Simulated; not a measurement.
Stretching the B1–Br3 bond in BBr2H (SMILES BrBBr) (multiplicity 1 held, fragments rigid). Energies count from the point at 1.902 Å.
Geometry at that point (charge 0, multiplicity 1):
```xyz
4

B     -0.623    -0.381    -0.413
H     -1.500    -0.917    -0.993
Br    -0.328     1.478    -0.688
Br     0.460    -1.397     0.775
```

R- and RO- levels are restricted; in cc, def2 and unpolarised 6-31G sets they are followed outwards from rest. U- levels take the lowest unrestricted solution at each point, which mixes spins at long bonds. Curves can end on different states.

Correlated levels freeze the cores. Filled d and f shells under p-block atoms count as core.

Run with an electronic-structure code (Gaussian basis) for Hartree–Fock, density functionals and correlated methods. Each number belongs to the level named beside it.

Problem. One of these levels gives 77.06 kcal/mol for the energy at R = 6.086 Å. Which?
(A) R-CCSD(T)/cc-pVDZ
(B) U-HF/cc-pVDZ
(C) U-CCSD/cc-pVDZ

Solution. B, U-HF/cc-pVDZ. The others give 99.00 (U-CCSD/cc-pVDZ), 33.77 (R-CCSD(T)/cc-pVDZ). The R-CCSD(T) value is a failure of the method, not the bond's true energy: on a closed-shell reference the triples correction grows far too negative at long bonds, and the curve turns over.

Doubts at one or more of the structures used: a spin-contaminated determinant (U-HF/cc-pVDZ, U-CCSD/cc-pVDZ); other coupled-cluster roots lie near (R-CCSD(T)/cc-pVDZ); T1 above 0.05 (R-CCSD(T)/cc-pVDZ); a restricted determinant that unrestricted orbitals would lower (R-CCSD(T)/cc-pVDZ).

The program is a first-principles code.
